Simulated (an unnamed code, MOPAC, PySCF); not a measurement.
Isomers of C3H8Si. Gas-phase values, no solvent. One relaxed conformer stands for each flexible species; it need not be the lowest. Strings in code marks are SMILES.

Quantity: electronic energy of isomers of C3H8Si relative to `C/C=C/[SiH3]`, in kcal/mol. Semi-empirical values (MOPAC) are differences of heats of formation.

Level 1: BLYP/cc-pVTZ // PBE0-D3(BJ)/def2-TZVP (unnamed code)
Level 2: PBE-D3(BJ)/def2-TZVP // PBE0-D3(BJ)/def2-TZVP (PySCF)
Level 3: PBE0/cc-pVTZ // PBE0-D3(BJ)/def2-TZVP (unnamed code)
Level 4: PM7 // PBE0-D3(BJ)/def2-TZVP (MOPAC)

| species | level 2 | level 3 | level 4 |
|---|---|---|---|
| `[SiH3]C1CC1` | 6.15 | 4.71 | 13.5 |
| `C=[SiH]CC` (C–Si–C–C torsion 1°) | 11.1 | 12.8 | 8.39 |
| `C=C(C)[SiH3]` | 1.43 | 1.92 | 1.06 |
| `C1C[SiH2]C1` | -4.14 | -5.48 | -4.60 |
| `C[SiH]1CC1` | -1.37 | -1.96 | -12.7 |
| `C/C=[SiH]\C` | 8.94 | 10.7 | 0.12 |
| `C[C@@H]1C[SiH2]1` | 8.41 | 8.21 | -2.58 |
| `CCC=[SiH2]` (C–C–C–Si torsion 118°) | 18.9 | 20.7 | 13.0 |
| `CC(C)=[SiH2]` | 16.9 | 19.3 | 6.67 |
| `C/C=[SiH]/C` | 9.01 | 10.6 | 0.34 |
| `C=[Si](C)C` | -1.67 | -0.25 | -4.07 |

**Question.** What does level 1 give for each, and how far do the other levels lie from it on average?

**Answer.** 
- `[SiH3]C1CC1`: 12.2
- `C=[SiH]CC` (C–Si–C–C torsion 1°): 13.9
- `C=C(C)[SiH3]`: 2.11
- `C1C[SiH2]C1`: 3.78
- `C[SiH]1CC1`: 5.17
- `C/C=[SiH]\C`: 11.5
- `C[C@@H]1C[SiH2]1`: 15.1
- `CCC=[SiH2]` (C–C–C–Si torsion 118°): 21.1
- `CC(C)=[SiH2]`: 20.0
- `C/C=[SiH]/C`: 11.3
- `C=[Si](C)C`: 1.19
Mean absolute difference from level 1, which has limits of its own, over these rows (drawn at random from the members that have all these levels): level 2 3.97 kcal/mol, level 3 3.29 kcal/mol, level 4 9.16 kcal/mol.
